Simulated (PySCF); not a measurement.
Geometry (Å), atoms numbered from 1 in this order:
```xyz
21

Ti   -0.0260   -0.0323    0.0173
O     0.6810   -0.6368    1.5330
Si    1.2475   -1.1366    3.0117
H     0.9222   -2.5796    3.2147
H     0.6091   -0.3316    4.0952
H     2.7280   -0.9541    3.0702
O     1.1087   -0.3160   -1.3209
Si    2.1890   -0.5623   -2.5574
H     1.8602   -1.8344   -3.2664
H     3.5745   -0.6483   -2.0076
H     2.1156    0.5731   -3.5242
O    -0.3363    1.7116    0.1654
Si   -0.5006    3.3594    0.2783
H    -0.5734    3.7610    1.7145
H    -1.7502    3.7896   -0.4162
H     0.6723    4.0284   -0.3595
O    -1.5568   -0.8727   -0.3146
Si   -2.9665   -1.6490   -0.7233
H    -3.7331   -1.9828    0.5136
H    -2.6544   -2.9082   -1.4625
H    -3.7976   -0.7626   -1.5911
```

Geometry: PBE0-D3(BJ)/def2-SVP; GIAO absolute shieldings from PySCF 2.14, gas phase, non-relativistic, averaged over equivalent atoms.

At PBE/pcSseg-1 (pcSseg-2 on Ti) (297 basis functions):
| atoms | σ (ppm) |
| --- | --- |
| Ti1 | -97.9 |
| O2/O7/O12/O17 | 35.1 |
| Si3/Si8/Si13/Si18 | 368.3 |
| H4/H5/H6/H9/H10/H11/H14/H15/H16/H19/H20/H21 | 25.93 |

Estimate the result of repeating the calculation with PBE0/pcSseg-1 (pcSseg-2 on Ti).

Answers


```tsv
atoms	σ at PBE0/pcSseg-1 (pcSseg-2 on Ti)	change
Ti1	29.0	+126.9
O2/O7/O12/O17	47.6	+12.5
Si3/Si8/Si13/Si18	384.6	+16.3
H4/H5/H6/H9/H10/H11/H14/H15/H16/H19/H20/H21	26.23	+0.30
```

The largest change is at Ti1 (Ti bonded to 4 O). Cost: 297 basis functions.

Wall times with 21 atoms in the input: PBE/pcSseg-1 Ti:pcSseg-2 NMR shielding, 84 s; PBE0/pcSseg-1 Ti:pcSseg-2 NMR shielding, 1.9 min. They ran on 2 threads of Intel Xeon Platinum 8259CL. This isn't a like-for-like benchmark. The hosts were shared, so the times are rough.
